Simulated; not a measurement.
Numerical settings for neutral francium, [Rn] 7s1. All-electron calculation, Dirac Kohn-Sham, PBE, spin-unpolarised, spherical densities, finite nucleus; Fermi nuclear charge, rms radius 5.6951 fm. Program: a radial shooting solver on a logarithmic mesh with Libxc functionals. The defaults (mesh step 0.008 in ln r, mesh end at 40 bohr or more with all orbitals vanishing there, Anderson mixing 0.5 over 9 steps, residual threshold near 1e-9 with the energy settled to 1e-9 hartree or 1e-11 of itself, here a cap of 59 iterations) give E = -24318.390 hartree and 7s1/2 at -2.170 eV in 15 iterations. Run on one thread of a shared host, so times are rough (Arm Neoverse N1): 0.24 s of CPU time, 0.24 s wall, 15 iterations on 2440 mesh points. Changes against that run (0 stands for a change within the tolerance of the run):

| setting | iterations | converged | E (mhartree) | e(7s1/2) (meV) | CPU (s) |
|---|---|---|---|---|---|
| mesh step in ln r 0.003 | 15 | yes | 0 | 0 | 0.6 |
| mesh step in ln r 0.005 | 15 | yes | 0 | 0 | 0.37 |
| mesh step in ln r 0.03 | 15 | yes | +0.0174 | 0 | 0.08 |
| mesh end (bohr) 400 | 15 | yes | 0 | 0 | 0.24 |
| mesh end (bohr) 20 | 15 | yes | +0.00482 | +0.725 | 0.23 |
| residual threshold 1e-16 | 59 | no | 0 | 0 | 0.5 |
| residual threshold 1e-13 | 27 | yes | 0 | 0 | 0.34 |
| mixing 0.05 | 21 | yes | 0 | 0 | 0.33 |
| linear mixing, mixing 0.8 | 56 | yes | 0 | 0 | 0.72 |
| linear mixing, mixing 0.05 | 59 | no | +0.966 | -99.2 | 0.79 |
| mixing history 2 | 20 | yes | 0 | 0 | 0.28 |
| iteration cap 5 | 5 | no | +0.228 | +31 | 0.1 |

No run marked as converged misses the energy by more than 1 mhartree. A mesh that ends early acts as a hard wall.
